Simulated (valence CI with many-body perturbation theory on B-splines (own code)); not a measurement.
## E1 line list for Sg³⁺

Calculated by valence CI with perturbative core correlation (CI+MBPT): three valence electrons over a frozen Dirac-Fock core [Rn] 5f14, radial functions for each j: 9 s, 9 p, 10 d, 8 f, 5 g, 3 h, 1 i, with the one-electron correlation potential Σ1, the two-electron term Σ2, the three-electron term Σ3, Breit, model QED; selected CI, second order for the rest, scaled by the run's own slope (own B-spline code, finite nucleus).

No measured spectrum was set against this ion. As an estimate, terms of the open shell hold to 2 to 4 % of their energy, and close levels can change places; different configurations can be misplaced against each other by 1,000 to 8,000 cm⁻¹. Core correlation moves these levels by up to 16000 cm⁻¹, and in measured spectra 5 to 20 % of such shifts remained as error; rates that hang on mixing are uncertain with them.

Lines 101 to 150 of 231 in falling wavelength, among levels below 12.472 eV, chosen from the strongest by gf and those to the six lowest levels. Wavelengths and rates use the calculated energies, so an error of 2000 cm⁻¹ moves a line at 150.2 nm by 3 % and its rate by three times that or more. Electric multipoles are in the length gauge, E1 and E2 with the static RPA response of the core. Weak lines are less certain than strong ones. Lines between different terms over intervals too small for the method are left out, as are lines whose strength nearly cancels. The highest levels of a list are the least certain.

Levels are named by their leading jj configuration (3d3/2^4 stands for four electrons in 3d with j = 3/2), which in mixed levels can hold well under half, so a name can repeat and another be missing. Letters in brackets count levels of one name in rising energy.

```tsv
λ vac (nm)	Upper	Lower	A (s⁻¹)	log gf	Branch %
150.2	(6d3/2 6d5/2 7p1/2) J=3/2 [b]	(6d3/2 6d5/2 7s) J=5/2 [a]	1.43e+08	-0.71	11.1
149.8	(6d3/2 6d5/2 7p1/2) J=7/2 [b]	(6d3/2 6d5/2 7s) J=7/2 [a]	3.03e+07	-1.09	3.0
149.7	(6d3/2 6d5/2 7p1/2) J=9/2	(6d3/2^2 6d5/2) J=9/2	4.78e+08	0.21	49.7
148.9	(6d3/2 6d5/2 7p1/2) J=3/2 [a]	(6d3/2^2 6d5/2) J=3/2	4.62e+07	-1.21	4.4
148.5	(6d5/2^2 7p1/2) J=9/2	(6d3/2 6d5/2 7s) J=7/2 [b]	2.24e+07	-1.13	1.9
148.4	(6d3/2 7s 7p1/2) J=3/2 [a]	(6d3/2^2 7s) J=3/2	5.52e+08	-0.14	82.5
148.3	(6d3/2^2 7p3/2) J=5/2 [a]	(6d3/2 6d5/2^2) J=5/2 [a]	4.85e+07	-1.02	2.6
148.1	(6d5/2^2 7p1/2) J=3/2	(6d3/2 6d5/2^2) J=3/2 [a]	1.83e+08	-0.62	11.4
147.8	(6d3/2 6d5/2 7p1/2) J=5/2 [a]	(6d3/2^2 7s) J=5/2	2.00e+08	-0.41	29.4
147.3	(6d3/2 6d5/2 7p1/2) J=7/2 [b]	(6d3/2^2 6d5/2) J=9/2	1.17e+08	-0.51	11.6
147.2	(6d3/2 6d5/2 7p1/2) J=7/2 [a]	(6d3/2^2 7s) J=5/2	2.64e+08	-0.16	33.2
146.9	(6d3/2 7s 7p1/2) J=1/2	(6d3/2^2 6d5/2) J=1/2	3.52e+08	-0.64	24.2
146.1	(6d3/2^2 7p3/2) J=7/2 [a]	(6d3/2 6d5/2^2) J=5/2 [a]	9.08e+07	-0.63	3.9
145.9	(6d3/2 6d5/2 7p1/2) J=9/2	(6d3/2^2 6d5/2) J=7/2	2.58e+07	-1.08	2.7
145.6	(6d3/2 7s 7p1/2) J=1/2	(6d3/2^2 6d5/2) J=3/2	1.37e+07	-2.06	0.9
145.4	(6d3/2^2 7p3/2) J=5/2 [a]	(6d3/2 6d5/2 7s) J=3/2	8.57e+07	-0.79	4.6
145.3	(6d5/2 7s 7p1/2) J=7/2	(6d3/2 6d5/2 7s) J=9/2	4.41e+08	0.05	41.4
144.8	(6d3/2 6d5/2 7p1/2) J=5/2 [b]	(6d3/2^2 7s) J=5/2	1.60e+08	-0.52	19.1
144.2	(6d5/2 7s 7p1/2) J=7/2	(6d3/2 6d5/2^2) J=7/2 [a]	2.63e+07	-1.18	2.5
143.9	(6d3/2 6d5/2 7p1/2) J=3/2 [a]	(6d3/2^2 6d5/2) J=5/2	5.24e+07	-1.19	5.0
143.8	(6d3/2 7s 7p1/2) J=3/2 [b]	(6d3/2^2 6d5/2) J=3/2	3.61e+07	-1.35	2.8
143.8	(6d3/2 6d5/2 7p1/2) J=5/2 [c]	(6d3/2^2 6d5/2) J=7/2	2.30e+08	-0.37	24.3
143.7	(6d3/2 6d5/2 7p1/2) J=7/2 [b]	(6d3/2^2 6d5/2) J=7/2	3.20e+08	-0.10	31.7
143.4	(6d3/2 6d5/2 7p1/2) J=5/2 [a]	(6d3/2^2 7s) J=3/2	7.30e+06	-1.87	1.1
142.8	(6d5/2^2 7p1/2) J=9/2	(6d3/2 6d5/2^2) J=9/2	2.00e+08	-0.21	17.3
142.6	(6d3/2 6d5/2 7p1/2) J=1/2	(6d3/2^2 6d5/2) J=1/2	1.19e+08	-1.14	9.6
142.1	(6d3/2^2 7p3/2) J=7/2 [a]	(6d3/2 6d5/2 7s) J=5/2 [b]	7.98e+07	-0.71	3.5
141.3	(6d3/2 6d5/2 7p1/2) J=1/2	(6d3/2^2 6d5/2) J=3/2	5.59e+08	-0.48	45.0
141.3	(6d5/2^2 7p1/2) J=3/2	(6d3/2 6d5/2 7s) J=3/2	7.12e+07	-1.07	4.4
141.2	(6d3/2^2 7p3/2) J=5/2 [a]	(6d3/2 6d5/2^2) J=7/2 [a]	7.71e+07	-0.86	4.1
141.1	(6d3/2^2 7p3/2) J=7/2 [b]	(6d3/2 6d5/2^2) J=9/2	1.76e+08	-0.38	7.8
140.9	(6d3/2^2 7p3/2) J=5/2 [b]	(6d3/2 6d5/2 7s) J=5/2 [b]	1.43e+08	-0.59	5.1
140.7	(6d5/2^2 7p1/2) J=3/2	(6d3/2 6d5/2^2) J=1/2	3.09e+08	-0.44	19.2
140.6	(6d3/2 6d5/2 7p1/2) J=5/2 [b]	(6d3/2^2 7s) J=3/2	8.00e+06	-1.85	1.0
140.3	(6d3/2^2 7p3/2) J=7/2 [a]	(6d3/2 6d5/2 7s) J=9/2	7.90e+07	-0.73	3.4
140.2	(6d5/2 7s 7p1/2) J=5/2	(6d3/2 6d5/2 7s) J=5/2 [a]	2.90e+08	-0.29	20.6
140.2	(6d5/2^2 7p1/2) J=3/2	(6d3/2 6d5/2 7s) J=5/2 [b]	1.68e+08	-0.70	10.4
140.0	(6d3/2^2 7p1/2) J=1/2	(6d3/2^3) J=3/2	4.10e+08	-0.62	65.7
139.6	(6d3/2 6d5/2 7p1/2) J=5/2 [c]	(6d3/2^2 6d5/2) J=3/2	4.85e+07	-1.07	5.1
139.2	(6d3/2^2 7p3/2) J=7/2 [a]	(6d3/2 6d5/2^2) J=7/2 [a]	2.12e+08	-0.31	9.2
139.2	(6d3/2 7s 7p1/2) J=3/2 [b]	(6d3/2^2 6d5/2) J=5/2	1.27e+08	-0.83	9.9
138.2	(6d3/2 6d5/2 7p1/2) J=3/2 [a]	(6d3/2^2 7s) J=5/2	2.88e+08	-0.48	27.5
138.0	(6d3/2^2 7p3/2) J=5/2 [b]	(6d3/2 6d5/2^2) J=7/2 [a]	2.06e+08	-0.45	7.3
137.6	(6d3/2 7s 7p1/2) J=3/2 [a]	(6d3/2^3) J=3/2	3.45e+06	-2.41	0.5
137.5	(6d5/2^2 7p1/2) J=9/2	(6d3/2 6d5/2 7s) J=9/2	6.88e+07	-0.71	5.9
136.8	(6d3/2 6d5/2 7p1/2) J=3/2 [b]	(6d3/2^2 6d5/2) J=1/2	1.86e+05	-3.68	0.0
136.0	(6d5/2 7s 7p1/2) J=5/2	(6d3/2 6d5/2 7s) J=7/2 [a]	4.83e+08	-0.10	34.4
135.9	(6d3/2^2 7p3/2) J=7/2 [b]	(6d3/2 6d5/2 7s) J=9/2	1.06e+08	-0.63	4.7
135.7	(6d3/2 6d5/2 7p1/2) J=3/2 [b]	(6d3/2^2 6d5/2) J=3/2	1.14e+08	-0.90	8.8
135.2	(6d3/2 6d5/2 7p1/2) J=5/2 [c]	(6d3/2^2 6d5/2) J=5/2	1.80e+08	-0.53	19.1
```

Cost: the calculation behind this needed 3 min of wall time on one thread of Intel Xeon at 2.3 GHz. The host was shared with other jobs, which can slow a run.
